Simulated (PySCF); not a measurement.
**Levels along the 31-electron series**

One electron added to the closed shell [Ar] 3d10 4s2: EOM-EA-CCSD calculated with PySCF 2.14, two-component X2C-1e with screened spin-orbit coupling, each ion in its own even-tempered basis, [Ar] frozen, the virtual space cut to natural spinors and corrected at second order; no Breit or QED terms. Binding energy of 4p1/2 and energies of the other levels above it, in eV.

```tsv
ion	4p1/2 binding	4p3/2 − 4p1/2	NIST ionisation energy
Pt⁴⁷⁺	2604.1	130.64	2603 ± 4 (t)
Au⁴⁸⁺	2708.8	139.76	2708 ± 4 (t)
Tl⁵⁰⁺	2926.2	159.79	2925 ± 4 (t)
Pb⁵¹⁺	3038.1	170.52	3036 ± 4 (t)
Bi⁵²⁺	3152.8	181.98	3151 ± 4 (t)
At⁵⁴⁺	3389.8	206.81	3388 ± 5 (t)
Rn⁵⁵⁺	3512.1	220.24	3510 ± 5 (t)
Fr⁵⁶⁺	3636.6	234.19	3635 ± 5 (t)
Ra⁵⁷⁺	3764.2	249.08	3762 ± 6 (t)
```

Task: Estimate the missing row, Hg⁴⁹⁺.

Result: The calculation gives 4p1/2 binding 2816.3; 4p3/2 − 4p1/2 149.50. The NIST ionisation energy is 2815 ± 4 (t).

Each ion has its own basis, which adds noise of up to about 0.1 % of the binding energies along the series.

The 4p interval goes from 130.6 to 249.1 eV, as Z to the power 5.35; a hydrogen-like ion gives 4, and the power is higher where the screened charge Z − σ still grows faster than Z or where Zα is large.

NIST values marked (s) are semi-empirical, (t) theoretical.

Time and hardware: 9 of the runs behind this (PySCF) took 6.7 to 25 s of wall time each (median 12 s), on one thread of various AMD EPYC, Arm Neoverse and Intel Xeon processors. The hosts were shared with other jobs. Work shared with other runs, such as the integrals, isn't counted.
